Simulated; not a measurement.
Ta4+, 69 electrons, occupied as [Xe] 4f14 5d0.5 6p0.5 (fractional occupations, a model configuration). Method: scalar-relativistic Kohn-Sham, r2SCAN, spin-polarised, spherical densities, finite nucleus; open shells are filled with parallel spins first (spin-orbit coupling, left out, can overturn this in heavy ions); meta-GGA in the generalised Kohn-Sham scheme; Fermi nuclear charge, rms radius 5.3507 fm; computed with a radial shooting solver on a logarithmic mesh with Libxc functionals.

X-ray form factor f0, the Fourier transform of the density (f0(0) = 69):

sin(theta)/lambda (1/angstrom),f0 (electrons)
0.05,68.403
0.1,66.738
0.15,64.299
0.2,61.378
0.25,58.200
0.3,54.928
0.4,48.583
0.5,42.960
0.6,38.177
0.8,30.610
1,25.003
1.25,20.193
1.5,17.190
2,13.619

Time and hardware: the run behind this took 0.36 s of wall time on one thread (processor not recorded).
